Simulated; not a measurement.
Reactions of CH$_{6}$GeOSn, SMILES `[SnH3][GeH]1[CH2][O]1`.

Gas-phase electronic energies from the program, PBE0-D4/def2-TZVP geometries. CCSD(T)/CBS is the MP2 limit (def2-TZVPP, def2-QZVPP) plus CCSD(T) − MP2 in def2-TZVPP, frozen cores. This one scheme is used for every species, atoms too. For atomizations the MP2-based limit and the directly extrapolated one differ by several kJ/mol either way, and by 10 to 25 for some Ge, Se and Sn compounds, so smaller differences from it don't rank the levels. Functionals use def2-TZVPP. B3LYP here is the variant with VWN-RPA as its local correlation; programs differ in this. No spin–orbit coupling; open shells (•) take unrestricted orbitals. Spin–orbit coupling would lower the free atoms: a little for C, O; clearly for Ge; strongly for Sn. def2 core potentials past Kr. Bonds to Ge, Sn are less sure, by a few kJ/mol each and by 10 to 20 or more in all where they break to atoms, as the def2 sets lack core-valence functions. Scalar relativity is left out up to krypton. One conformer a species, not always the lowest.

```csv
reaction,B3LYP-D4 (kcal/mol),MP2/CBS(def2) (kcal/mol),PBE-D4 (kcal/mol),CCSD(T)/CBS(def2) (kcal/mol)
`[SnH3][GeH]1[CH2][O]1` + `C=N` → `C=[N][GeH]1[CH2][O]1` + `[SnH4]`,12.0,13.2,13.0,12.8
`[SnH3][GeH]1[CH2][O]1` + H₂O → `[OH][GeH]1[CH2][O]1` + `[SnH4]`,8.1,10.8,9.8,9.7
`[SnH3][GeH]1[CH2][O]1` + HCl → `[Cl][GeH]1[CH2][O]1` + `[SnH4]`,-3.1,-1.1,-2.0,-1.6
`[SnH3][GeH]1[CH2][O]1` → C• + Ge• + 6 H• + O• + Sn•,699.0,711.3,713.6,710.4
`[SnH3][GeH]1[CH2][O]1` + NH₃ → `[NH2][GeH]1[CH2][O]1` + `[SnH4]`,12.0,13.0,13.5,12.3
`[SnH3][GeH]1[CH2][O]1` + H–F → `[F][GeH]1[CH2][O]1` + `[SnH4]`,0.7,5.4,2.8,3.6
`[SnH3][GeH]1[CH2][O]1` → `[SnH3][CH]1[O][GeH2]1`,19.1,17.1,19.2,17.3
`[SnH3][GeH]1[CH2][O]1` + SiH₄ → `[SiH3][GeH]1[CH2][O]1` + `[SnH4]`,7.6,9.7,6.3,8.3
```

Largest T1 diagnostic: 0.015, for `C=[N][GeH]1[CH2][O]1`.

Wall times of runs on species here (2 to 10 atoms): PBE-D4/def2-TZVPP single point (15 runs), 0.2 to 3 s each; B3LYP-D4/def2-TZVPP single point (15 runs), 0.25 to 4.8 s each; PBE0-D4/def2-TZVP vibrational analysis (12 runs), 0.8 s to 2.5 min each; CCSD(T)/def2-TZVPP single point (15 runs), 0.25 s to 3.8 min each. They ran on 2 to 4 threads of various AMD EPYC, Arm Neoverse and Intel Xeon processors (where recorded). Some hosts were shared, so the times are rough. The program was a development build.
